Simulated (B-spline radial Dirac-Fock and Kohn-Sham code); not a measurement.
# Scattering functions of Md⁸³⁺

System: mendelevium as Md⁸³⁺ in the configuration [Ne] 3s2 3p6.

Input file task.json (cfg lists n, l and occupation; rrms is the nuclear radius in fm):

```json
{"items": [{
  "Z": 101,
  "q": 83,
  "cfg": [[1, 0, 2], [2, 0, 2], [2, 1, 6], [3, 0, 2], [3, 1, 6]],
  "A": 258,
  "rrms": 5.8921,
  "do": ["scatter"],
  "s": [0.0, 0.03, 0.04, 0.05, 0.06, 0.08, 0.1, 0.13, 0.17, 0.22, 0.28, 0.35, 0.45, 0.58, 0.74, 0.94, 1.2, 1.53, 1.96, 2.5, 3.19, 4.07, 5.19],
  "pz": [0, 0.1, 0.2, 0.3, 0.4, 0.5, 0.6, 0.8, 1.0, 1.2, 1.4, 1.6, 1.8, 2.0, 2.5, 3.0, 4.0, 5.0, 7.0, 10.0, 15.0, 20.0, 30.0, 40.0, 60.0, 100.0],
  "hv_scatter": [2000, 17479.3, 20000, 50000, 100000, 200000, 500000, 1000000]
}]}
```

Run with: `python xray_run.py task.json out`

Level of theory: configuration-average Dirac-Fock orbitals; a B-spline atomic structure program. f₀ is the Fourier transform of the spherical electron density, S the Waller-Hartree incoherent function, and s = sin θ/λ. The electron scattering factor follows from the Mott-Bethe formula f_e = 0.023934 Å⁻¹·(Z − f₀)/s².

| s (Å⁻¹) | f₀ | S | f_e (Å) |
| --- | --- | --- | --- |
| 0 | 18.000 | 0.000 | – |
| 0.03 | 17.999 | 0.001 | 2207.275 |
| 0.04 | 17.998 | 0.002 | 1241.605 |
| 0.05 | 17.997 | 0.003 | 794.638 |
| 0.06 | 17.996 | 0.005 | 551.840 |
| 0.08 | 17.992 | 0.009 | 310.423 |
| 0.1 | 17.988 | 0.014 | 198.681 |
| 0.13 | 17.980 | 0.023 | 117.574 |
| 0.17 | 17.965 | 0.040 | 68.767 |
| 0.22 | 17.942 | 0.066 | 41.073 |
| 0.28 | 17.906 | 0.107 | 25.367 |
| 0.35 | 17.854 | 0.166 | 16.245 |
| 0.45 | 17.759 | 0.273 | 9.838 |
| 0.58 | 17.603 | 0.448 | 5.934 |
| 0.74 | 17.361 | 0.716 | 3.656 |
| 0.94 | 16.986 | 1.121 | 2.276 |
| 1.2 | 16.396 | 1.741 | 1.406 |
| 1.53 | 15.510 | 2.628 | 0.874 |
| 1.96 | 14.209 | 3.852 | 0.541 |
| 2.5 | 12.502 | 5.349 | 0.339 |
| 3.19 | 10.474 | 7.050 | 0.213 |
| 4.07 | 8.444 | 8.816 | 0.134 |
| 5.19 | 6.807 | 10.487 | 0.084 |

f₀ starts at the number of electrons, 18, and has fallen to half at s ≈ 3.83 Å⁻¹. The sum of ⟨r²⟩ over the electrons is 0.1631 bohr². For an ion f_e diverges as s goes to zero, because of the net charge.

Values without a named source are computed, but for edge energies of neutral atoms, which are taken from tables.
